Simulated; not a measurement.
Results of a calculation; reference values are marked as such.
Species: W3+. Configuration: [Xe] 4f14 5d3.

Level of theory: scalar-relativistic Kohn-Sham, PBEsol, spin-polarised, spherical densities, point nucleus; open shells are filled with parallel spins first (spin-orbit coupling, left out, can overturn this in heavy ions) (a radial shooting solver on a logarithmic mesh with Libxc functionals).

Energy parts (eV):
| part | energy |
|---|---|
| total | -439082.84 |
| kinetic | 483866.25 |
| electron-nucleus | -1083819.76 |
| Hartree | 169502.64 |
| exchange-correlation | -8631.98 |

Orbitals (lengths in bohr, moments of r in powers of bohr; <r^-3> diverges for s and p1/2):
1s down: occ. 1; eigenvalue (eV) -69501.70; <1/r> 87.09
1s up: occ. 1; eigenvalue (eV) -69501.70; <1/r> 87.09
2s up: occ. 1; eigenvalue (eV) -12020.18; <1/r> 20.36
2s down: occ. 1; eigenvalue (eV) -12020.03; <1/r> 20.36
2p up: occ. 3; eigenvalue (eV) -10516.27; <r^-3> 19750; <1/r> 18.45
2p down: occ. 3; eigenvalue (eV) -10516.14; <r^-3> 19750; <1/r> 18.45
3s up: occ. 1; eigenvalue (eV) -2790.385; <1/r> 7.538
3s down: occ. 1; eigenvalue (eV) -2790.339; <1/r> 7.538
3p up: occ. 3; eigenvalue (eV) -2345.123; <r^-3> 4403; <1/r> 6.959
3p down: occ. 3; eigenvalue (eV) -2345.071; <r^-3> 4403; <1/r> 6.959
3d up: occ. 5; eigenvalue (eV) -1833.036; <r^-3> 565.7; <1/r> 6.576
3d down: occ. 5; eigenvalue (eV) -1832.936; <r^-3> 565.7; <1/r> 6.576
4s up: occ. 1; eigenvalue (eV) -598.3731; <1/r> 3.205
4s down: occ. 1; eigenvalue (eV) -598.2423; <1/r> 3.204
4p up: occ. 3; eigenvalue (eV) -452.3198; <r^-3> 1024; <1/r> 2.911
4p down: occ. 3; eigenvalue (eV) -452.1959; <r^-3> 1024; <1/r> 2.911
4d up: occ. 5; eigenvalue (eV) -267.3098; <r^-3> 112.5; <1/r> 2.589
4d down: occ. 5; eigenvalue (eV) -267.1588; <r^-3> 112.6; <1/r> 2.590
5s up: occ. 1; eigenvalue (eV) -108.5738; <1/r> 1.253
5s down: occ. 1; eigenvalue (eV) -107.1438; <1/r> 1.262
5p up: occ. 3; eigenvalue (eV) -72.6445; <r^-3> 148.7; <1/r> 1.057
5p down: occ. 3; eigenvalue (eV) -70.7227; <r^-3> 152.7; <1/r> 1.068
4f up: occ. 7; eigenvalue (eV) -62.3364; <r^-3> 19.05; <1/r> 2.082
4f down: occ. 7; eigenvalue (eV) -62.0000; <r^-3> 19.18; <1/r> 2.090
5d up: occ. 3; eigenvalue (eV) -32.1452; <r^-3> 8.769; <1/r> 0.7329
5d down: occ. 0; eigenvalue (eV) -29.6309; <r^-3> 8.971; <1/r> 0.7362
6s up: occ. 0; eigenvalue (eV) -29.0006; <1/r> 0.4986
6s down: occ. 0; eigenvalue (eV) -26.8247; <1/r> 0.4885
6p up: occ. 0; eigenvalue (eV) -21.1709; <r^-3> 23.70; <1/r> 0.4104

The highest occupied level is 5d up at -32.145 eV. For comparison, the ionisation energy in NIST's Atomic Spectra Database is 38.2 eV (semi-empirical). In exact Kohn-Sham theory the highest level is minus the ionisation energy, but local and semilocal functionals leave it too shallow, through self-interaction and a potential that decays too fast; potentials with the right tail come closer. The density falls to 0.001 e/bohr^3 at r = 3.40 bohr. Summed over all electrons, <r^2> = 35.75 bohr^2, which gives a Langevin (diamagnetic) susceptibility term of -28.3 x 10^-6 cm^3/mol.

Cost: the run behind this took 0.45 s of wall time on one thread of Arm Neoverse N1. The host was shared with other jobs.
